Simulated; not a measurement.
Mulliken charges of `[OH][GeH]([Cl])[CH2]Cl` from PBE/def2-TZVPP (PBE0-D4/def2-TZVP geometry).

```csv
atom,x (Å),y (Å),z (Å),charge (e)
O1,1.039,1.644,-0.402,-0.361
Ge2,0.812,-0.078,-0.105,0.508
Cl3,1.635,-0.555,1.836,-0.307
C4,-1.078,-0.563,0.022,-0.188
Cl5,-1.862,-0.349,-1.558,-0.128
H6,0.722,2.201,0.314,0.181
H7,1.589,-0.807,-1.198,0.019
H8,-1.588,0.066,0.751,0.132
H9,-1.181,-1.606,0.322,0.144
```

Problem. By hand: the dipole of these point charges (1 e Å = 4.8032 D).

Solution. Σ q r = (-0.242, -0.152, -0.097) e Å, of length 0.302 e Å = 1.45 D.

Problem. How does the dipole of the full density compare? (Best estimate.)

Solution. The program gave: (-0.209, -0.023, 0.169) e Å, 1.30 D; the point charges give 1.12 times that, at 62° from its direction.

Point charges leave out the atoms' own dipoles, such as those of lone pairs, and Mulliken's split depends on the basis, so the two needn't agree.

Wall times of runs on this molecule (9 atoms): PBE0-D4/def2-TZVPP single point, 5 s; PBE0-D4/def2-TZVP relaxation, 50 s. They ran on 4 threads of Arm Neoverse V1. The hosts were shared, and the program was a development build.
